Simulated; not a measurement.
Spin polarisation of the 7s1 shell in neutral francium. Start: [Rn] 7s(up 0.5, down 0.5); electrons of 7s are moved from spin down to spin up, other shells keep equal spins. Calculated with a radial shooting solver on a logarithmic mesh with Libxc functionals: non-relativistic Kohn-Sham, PBE, spin-polarised, spherical densities, point nucleus.

moment (Bohr magnetons)  E - E(0) (eV)  e(7s up) (eV)  e(7s down) (eV)  6p down minus up (eV)  6s down minus up (eV)  5d down minus up (eV)
0                                0.000         -1.948           -1.948                 0.000                 0.000                 0.000
0.25                            -0.006         -1.997           -1.896                  0.018                  0.010                  0.003
0.5                             -0.025         -2.042           -1.842                  0.036                  0.021                  0.005
0.75                            -0.056         -2.081           -1.783                  0.055                  0.031                  0.008

At moment 0.75 the spin-polarisation energy is -0.056 eV and the 7s exchange splitting 0.298 eV, that is 0.398 eV per Bohr magneton; E = -I m^2/4 would give I = 0.400 eV.

Timing: 5 timed runs behind this took 0.31 to 0.33 s of wall time each (median 0.33 s), on one thread (processor not recorded).
